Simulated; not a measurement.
## Worked example: C4H9FO + CHBr3 → C4H10O + CBr3F

Species: C4H9FO `CCCOCF`, singlet; CHBr3 (bromoform) `BrC(Br)Br`, singlet; C4H10O (1-methoxypropane) `CCCOC`, singlet; CBr3F `FC(Br)(Br)Br`, singlet. The partners trade F for H; both sit on C, so the bond types are kept.

Shapes, held fixed at every level: PBE0-D4/def2-TZVP. Flexible molecules stand in one conformer, not always the lowest. Programs: an electronic-structure code. Electronic energies: no zero-point or thermal term.

At CCSD(T)/def2-TZVPP; 1 Eh = 2625.50 kJ/mol:

```
species   energy (Eh)
 C4H9FO   -332.413002
  CHBr3  -7756.741522
 C4H10O   -233.266737
  CBr3F  -7855.869372
```

Question: Work out ΔE of the reaction at this level.

Answer: 
1. Products less reactants: (-233.266737) + (-7855.869372) − [(-332.413002) + (-7756.741522)] = 0.018415 Eh = +48.3 kJ/mol.

Other levels give +35.5 (PBE-D4/def2-TZVPP) to +61.5 kJ/mol (HF/def2-TZVPP). No measured value is set beside it here. Relativity is left out for Br. Outer-core shells of Br are correlated in most correlated rows, in sets that cover them unevenly.

Run times: 26 timed runs behind this (inputs of 5 to 15 atoms) took 1.4 s to 4 min of wall time each (median 5 s), on 2 to 4 threads of various AMD EPYC and Arm Neoverse processors, plus one NVIDIA H100 GPU for 6 of the runs. The hosts and some GPUs were shared, so the times are rough. The program was a development build.
